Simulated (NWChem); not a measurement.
```csv
,SMILES,formula,geometry optimised at
A,CB(O)I,CH4BIO,PBE-D3(BJ)/def2-SVP
B,[SiH3][O][InH2],InSiH5O,PBE0/def2-SVP
C,[CH3][Ag]<-[NH3],CH6AgN,PBE0/def2-SVP
D,[Br][Sr][Cl],SrBrCl,PBE0/def2-SVP
```

Task: Rank by dipole moment, lowest first, as NWChem gives it at revPBE/def2-SVP; def2 core potentials past Kr. Flexible species stand in one conformer each, which need not be the lowest.

Result: A (1.02 D), B (2.49 D), D (3.45 D), C (6.11 D)
